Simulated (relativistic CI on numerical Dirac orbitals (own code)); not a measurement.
Computed by Dirac-Coulomb-Breit CI, orbitals from a KLI potential per configuration, QED by a radiative potential, unscaled Slater integrals (own radial code, finite nucleus).

The strongest absorption lines from the ground level of an ion, among the configurations computed and to levels below about 1500 eV (vacuum wavelength in nm, gf): 1.1812 (0.17), 1.2247 (0.0019), 1.4730 (0.0014), 2.0900 (3.5), 2.3476 (1.7), 2.3522 (2.3), 2.4446 (0.061), 9.7974 (0.26).

Problem. Which ion is it?
A. Og53+
B. Hs45+
C. Og55+
D. Nh50+

Solution. C. Og55+ has 63 electrons and the ground level 4f¹⁴5s²5p ²P°1/2; the strongest line goes to 4f¹⁴5s²5d ²D3/2. The pattern of lines fixes the number of electrons, and along that sequence the line energies rise steadily with the charge (about as its square where n changes within one kind of shell, about linearly where n is kept but much faster in heavy ions where fine structure, which grows about as Z⁴, sets the gap, and irregularly where shells cross), which fixes Z. Configurations outside the model, such as inner-shell arrays, can give stronger lines. At this charge energies of transitions that change n are usually good to better than 1 %, and those within a shell (Δn = 0) to a few per cent.

LS names give the leading component of a level, which can be under half, so a name can repeat, a term be missing and a line seem to break the LS rules.

Time and hardware: the run behind this took 1.2 s of wall time on one thread (processor not recorded).
